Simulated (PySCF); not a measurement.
# Shifts of the heteroatoms

Atom-mapped SMILES (the numbers label the heavy atoms): `[SiH3:1][CH2:2][c:3]1[n:4][o:5][cH:6][c:7]1[O:8][SiH3:9]`; H(Xn) means a hydrogen on atom n.

One computed conformer, equivalent nuclei averaged, no solvent model, non-relativistic. Shieldings: GIAO PBE0/pcSseg-1; GFN2-xTB geometry; PySCF 2.14.

(1) Predict the 29Si NMR data.

(2) Where does 15N resonate?

(3) Predict the 17O NMR data.

## Answers

(1) 
```
atoms               environment  σ (ppm)  δ (ppm)
  Si9  silicon bonded to O, 3 H    384.5    -36.1
  Si1  silicon bonded to C, 3 H    419.4    -64.7
```

Shieldings were converted by a linear fit to measured shifts: 29Si (scatter 8.9 ppm rms, 25.8 ppm with the 6 outliers that the fit left out vs TMS, solution or neat liquid). A few per cent of atoms miss by over 2 rms, more outside the fitted compound classes.

On a 500 MHz spectrometer 29Si resonates near 99.3 MHz, so 1 ppm is 99.3 Hz.

(2) 
```
atoms                         environment  σ (ppm)  δ (ppm)
   N4  pyridine-type nitrogen of an azole   -139.8    -19.3
```

Shieldings were converted by a linear fit to measured shifts: 15N: δ = -148.07 − 0.921σ (rms 6.3 ppm, 71 shifts vs CH3NO2, solution or neat liquid). A few per cent of atoms miss by over 2 rms, more outside the fitted compound classes.

On a 600 MHz spectrometer 15N resonates near 60.8 MHz, so 1 ppm is 60.8 Hz.

(3) 
```
atoms             environment  σ (ppm)  δ (ppm)
   O5    aromatic ring oxygen    -24.5    289.0
   O8  oxygen bonded to C, Si    287.9      4.5
```

Shieldings were converted by a linear fit to measured shifts: 17O (scatter 10.7 ppm rms, 12.2 ppm with the 3 outliers that the fit left out vs liquid water, solution or neat liquid). A few per cent of atoms miss by over 2 rms, more outside the fitted compound classes.

On a 400 MHz spectrometer 17O resonates near 54.2 MHz, so 1 ppm is 54.2 Hz.

The PBE0/pcSseg-1 NMR shielding run behind this (18 atoms in its input) took 79 s (wall time) on one thread of Arm Neoverse N1, with a peak memory of 0.87 GiB. The host was shared with other jobs, which can slow a run.
